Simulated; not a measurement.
Ge(iPr)Me3 (C₆H₁₆Ge). Total charge 0; singlet. Geometry PBE-D4/def2-SVP; atoms count from 1.

```xyz
23

C    -0.250   -0.967   -0.831
C    -1.755   -1.244   -0.739
C     0.583   -2.168   -0.364
C    -0.116    0.443    2.089
C    -0.816    2.211   -0.512
C     2.166    1.067   -0.098
Ge    0.246    0.690    0.164
H     0.006   -0.751   -1.893
H    -2.363   -0.399   -1.123
H    -2.072   -1.429    0.310
H    -2.039   -2.147   -1.324
H     0.338   -3.083   -0.947
H     1.673   -1.990   -0.470
H     0.389   -2.406    0.704
H     0.150    1.360    2.653
H     0.478   -0.397    2.499
H    -1.189    0.230    2.266
H    -0.670    2.338   -1.603
H    -0.508    3.151   -0.011
H    -1.896    2.057   -0.321
H     2.449    2.012    0.408
H     2.402    1.169   -1.176
H     2.792    0.253    0.319
```

Q: Estimate the Mulliken populations from the PBE0/def2-TZVP orbitals of the program.

A: 
| atom | charge (e) |
| --- | --- |
| C1 | -0.11 |
| C2 | -0.39 |
| C3 | -0.39 |
| C4 | -0.49 |
| C5 | -0.49 |
| C6 | -0.49 |
| Ge7 | 0.31 |
| H8 | 0.09 |
| H9 | 0.13 |
| H10 | 0.12 |
| H11 | 0.12 |
| H12 | 0.12 |
| H13 | 0.13 |
| H14 | 0.12 |
| H15 | 0.14 |
| H16 | 0.14 |
| H17 | 0.14 |
| H18 | 0.14 |
| H19 | 0.14 |
| H20 | 0.14 |
| H21 | 0.14 |
| H22 | 0.14 |
| H23 | 0.14 |
Mulliken values and Mayer orders depend strongly on the basis.

Q: And the Mayer bond orders between bonded heavy atoms (over 0.3)?

A: C1–C2 0.98 (1.53 Å); C1–C3 0.98 (1.53 Å); C1–Ge7 0.92 (2.00 Å); C4–Ge7 0.97 (1.97 Å); C5–Ge7 0.98 (1.97 Å); C6–Ge7 0.98 (1.97 Å).
